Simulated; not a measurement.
Values are calculated unless marked as measured or tabulated.
Task: Hs3+, configuration [Hg] 5f14 6p5.5 6d4 7s1 6f0.5 (fractional occupations, a model configuration). Code: a radial shooting solver on a logarithmic mesh with Libxc functionals. Model: Dirac Kohn-Sham, BLYP, spin-unpolarised, spherical densities, finite nucleus; open shells fill j = l - 1/2 first; Fermi nuclear charge, rms radius 5.97 fm (estimated from 0.836 A^(1/3) + 0.57 fm). Some entries of the table are withheld. Estimate them.

orbital,occ.,eigenvalue (hartree),r(max) (bohr)
1s1/2,2,(1),0.005810
2s1/2,2,-1273.736,0.03715
2p1/2,2,-1238.921,0.02481
2p3/2,4,-914.2836,0.03611
3s1/2,2,-338.4065,0.1064
3p1/2,2,-321.5638,0.09709
3p3/2,4,-243.7420,0.1191
3d3/2,4,-217.2894,0.09030
3d5/2,6,-203.3846,0.09579
4s1/2,2,-95.29974,0.2355
4p1/2,2,-87.16805,0.2299
4p3/2,4,-65.33213,0.2706
4d3/2,4,-52.61644,0.2566
4d5/2,6,-48.95534,0.2673
4f5/2,6,-32.22664,0.2198
4f7/2,8,-31.16671,0.2244
5s1/2,2,(2),0.4720
5p1/2,2,-21.00278,(3)
5p3/2,4,-14.94534,(4)
5d3/2,4,(5),0.5784
5d5/2,6,(6),0.6012
6s1/2,2,-5.07798,(7)
6p1/2,2,-3.87761,1.012
5f5/2,6,-2.91638,0.6642
5f7/2,8,-2.75045,0.6779
6p3/2,3.5,-2.73006,1.210
6d3/2,4,-1.37822,1.480
6d5/2,0,-1.28292,1.559
7s1/2,1,-1.28116,2.157
6f5/2,0.5,-0.43806,3.286
6f7/2,0,-0.43455,3.338

Result: 
(1) 1s1/2 eigenvalue (hartree): -6376.759
(2) 5s1/2 eigenvalue (hartree): -24.55248
(3) 5p1/2 r(max) (bohr): 0.4778
(4) 5p3/2 r(max) (bohr): 0.5557
(5) 5d3/2 eigenvalue (hartree): -9.76504
(6) 5d5/2 eigenvalue (hartree): -8.89078
(7) 6s1/2 r(max) (bohr): 0.9552

Cost: the calculation behind this took 0.2 s on one thread (processor not recorded).
